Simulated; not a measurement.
Exchange energies: the exact (Fock) value of the Kohn-Sham orbitals and density-functional approximations, as 100 (|E| - |E exact|)/|E exact|, negative where the magnitude is too small. Species: Pb2+ [Hg]; Mt4+ [Rn] 5f14 6d5; Kr [Kr]; Te+ [Kr] 4d10 5s2 5p3; S+ [Ne] 3s2 3p3. Calculated with a radial shooting solver on a logarithmic mesh with Libxc functionals: non-relativistic Kohn-Sham, PBE, spin-polarised, spherical densities, point nucleus. Every spin shell is full or empty, so the densities are truly spherical. Functionals are evaluated on that one density, not self-consistently.

functional           Pb2+      Mt4+        Kr       Te+        S+
exact (hartree)  -358.644  -568.731  -93.7540  -168.586  -24.7588
LDA                 -3.76     -3.33     -5.51     -4.79     -7.97
PBEsol              -1.78     -1.61     -2.51     -2.25     -3.50
OPTX                +1.92     +2.23     +0.89     +1.26     +0.05
WC                  -0.62     -0.57     -0.95     -0.86     -1.61
AM05                -3.57     -3.18     -5.07     -4.47     -6.97
SOGGA               -1.79     -1.62     -2.53     -2.26     -3.54
G96                 +0.46     +0.45     +0.34     +0.34     +0.07
EV93                -0.52     -0.60     -0.02     -0.33     +1.24
APBE                +0.24     +0.15     +0.44     +0.29     +0.59
revTPSS             -0.90     -0.90     -0.80     -0.93     -0.46
SCAN                +0.05     -0.05     +0.27     +0.16     +0.28
Tao-Mo              -0.84     -0.85     -0.65     -0.82     -0.13
TASK                -1.80     -1.61     -2.41     -2.22     -2.98
MVS                 +0.07     +0.02     +0.06     +0.06     -0.21

Run times: 5 timed runs behind this took 0.17 to 0.44 s of wall time each (median 0.3 s), on one thread (processor not recorded).
